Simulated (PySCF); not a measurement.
# Dipole moment and polarisability of `CC1=CC[Si@]1(C)O`

C5H10OSi.
Cartesian coordinates in Å at the GFN2-xTB level; atoms count from 1:
```
atom  x, y, z in Å
C1    -1.3883    1.2872    1.4513
C2    -0.8855    0.2911    0.4631
C3    -1.5802   -0.4275   -0.4241
C4    -0.5696   -1.2666   -1.1637
Si5    0.7908   -0.4399   -0.0717
C6     2.1177    0.6399   -0.8744
O7     1.6215   -1.3866    0.9713
H8    -1.1458    0.9694    2.4654
H9    -0.9147    2.2545    1.2880
H10   -2.4678    1.4047    1.3682
H11   -2.6445   -0.4357   -0.6065
H12   -0.5579   -1.0702   -2.2348
H13   -0.7323   -2.3370   -1.0342
H14    2.6063    1.2586   -0.1304
H15    2.8779    0.0263   -1.3445
H16    1.6902    1.2898   -1.6292
H17    1.1751   -2.0460    1.4964
```

Level: PBE0/def2-SVPD (PySCF), static field, nuclei fixed, core orbitals frozen in the response. The polarisability tensor in these axes (au):

```
x   94.84  1.86 -0.39
y    1.86 81.34  9.20
z   -0.39  9.20 82.16
```

Question: What are the eigenvalues, a third of the trace, and Δα (Δα² = ½Σ(αi − αj)² over the three pairs)?

Answer: Principal values 72.43, 90.72 and 95.19 au; mean 86.11 au = 12.76 Å³ = 14.20 × 10⁻⁴⁰ C²·m²/J; Δα = 20.89 au (24 % of the mean).

Question: What is the dipole moment, and where does it point?

Answer: (-0.68, -0.11, 0.26) D, 0.74 D in size, pointing from the negative to the positive side. Measured along this direction, the outermost atoms are H15 at the negative end and H10 at the positive end.

Question: What are the principal values of the traceless quadrupole moment, Θ = ½Σq(3rr − r²1), about the centre of nuclear charge?

Answer: -4.32, -0.73, 5.05 D·Å. The values depend on the origin, since the dipole doesn't vanish. The electronic extent ⟨r²⟩ about the same centre is 979 bohr², a root-mean-square distance of 2.10 Å for the 62 electrons.

Question: Find the Langevin capture rate constant for NO+ (29.998 u) meeting this molecule (114.050 u), k = 2.342 × 10⁻⁹ cm³/s × √(α in Å³ / reduced mass in u).

Answer: The reduced mass is 23.75 u, so k = 1.72 × 10⁻⁹ cm³/s. The formula leaves out the permanent dipole, which adds to the capture rate.

Question: Sum over states: ᾱ = Σ f/ω², ω in Eh. What share falls to these 8 lowest TDDFT singlets (eV, f)? 6.01, 0.0021; 6.23, 0.0277; 6.52, 0.0111; 6.65, 0.0623; 6.74, 0.0144; 7.16, 0.0003; 7.20, 0.0128; 7.24, 0.0411.

Answer: They add up to 2.81 au, 3.3 % of the 86.11 au; the largest single term is 1.04 au, from the state at 6.65 eV. Terms in order: 0.04, 0.53, 0.19, 1.04, 0.23, 0.00, 0.18, 0.58 au. Higher excitations give the rest. The strengths listed sum to 0.172.

One conformer (not necessarily the lowest) at the GFN2-xTB geometry, without solvent, vibrations or thermal averaging.

These values come from a run that also computed excited states. On one thread of an Arm Neoverse N1, no GPU, shared host, this took 76 s of wall time.
